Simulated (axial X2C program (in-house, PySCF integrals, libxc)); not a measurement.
## Spin–orbit effects down a group: molecules with S, HF

Calculated with an in-house relativistic program for diatomic molecules, spin-free (one-electron X2C) or two-component (2c: spin–orbit coupling with atomic mean-field Coulomb and Gaunt terms, which also bring small scalar terms), in Dyall basis sets with cores contracted in-house; open shells are unrestricted.

Basis sets: Cs dyall-cv3z, Fr dyall-cv3z, K dyall-cv3z, Li dyall-cv3z, Na dyall-cv3z, Rb dyall-cv3z, S dyall-av3z.

```json
{"molecule": "LiS", "spin-free state": "M_S = 1/2, Λ = 1", "Re (Å)": "2.168", "ωe (cm⁻¹)": "581.2", "De (eV)": "1.91", "2c state": "Ω = 3/2", "Re 2c (Å)": "2.168", "ωe 2c (cm⁻¹)": "581.0", "De 2c (eV)": "1.92"}
{"molecule": "NaS", "spin-free state": "M_S = 1/2, Λ = 1", "Re (Å)": "2.516", "ωe (cm⁻¹)": "330.6", "De (eV)": "1.36", "2c state": "Ω = 3/2", "Re 2c (Å)": "2.517", "ωe 2c (cm⁻¹)": "330.5", "De 2c (eV)": "1.38"}
{"molecule": "KS", "spin-free state": "M_S = 1/2, Λ = 1", "Re (Å)": "2.892", "ωe (cm⁻¹)": "245.0", "De (eV)": "1.49", "2c state": "Ω = 3/2", "Re 2c (Å)": "2.893", "ωe 2c (cm⁻¹)": "244.9", "De 2c (eV)": "1.51"}
{"molecule": "RbS", "spin-free state": "M_S = 1/2, Λ = 1", "Re (Å)": "3.029", "ωe (cm⁻¹)": "203.2", "De (eV)": "1.50", "2c state": "Ω = 3/2", "Re 2c (Å)": "3.028", "ωe 2c (cm⁻¹)": "203.2", "De 2c (eV)": "1.52"}
{"molecule": "CsS", "spin-free state": "M_S = 1/2, Λ = 1", "Re (Å)": "3.178", "ωe (cm⁻¹)": "183.2", "De (eV)": "1.63", "2c state": "Ω = 3/2", "Re 2c (Å)": "3.176", "ωe 2c (cm⁻¹)": "183.3", "De 2c (eV)": "1.64"}
{"molecule": "FrS", "spin-free state": "M_S = 1/2, Λ = 1", "Re (Å)": "3.237", "ωe (cm⁻¹)": "174.7", "De (eV)": "1.48", "2c state": "Ω = 3/2", "Re 2c (Å)": "3.226", "ωe 2c (cm⁻¹)": "176.0", "De 2c (eV)": "1.50"}
```

Each entry is the lowest single determinant of a limited PBE0 search at one distance. De goes to single-determinant-based atoms at the same level (for ions the charge split of lowest energy) and is withheld (n/a) where an atom does not fit its ground term or J level. Main or longest-lived isotopes. One determinant is a doubtful description, or other states lie close, for KS, RbS, CsS, FrS; these need not be ground states, and all values refer to the states named. Some light 2c atoms are not at their ground J level, so De misses part of their lowering (0.04 eV or less).

Cost: 12 timed runs behind this (inputs of 2 atoms) took 0.94 to 20 s of wall time each (median 2.7 s), on one thread of Arm Neoverse V1 or Arm Neoverse V2 (where recorded). Some hosts were shared, so the times are rough.
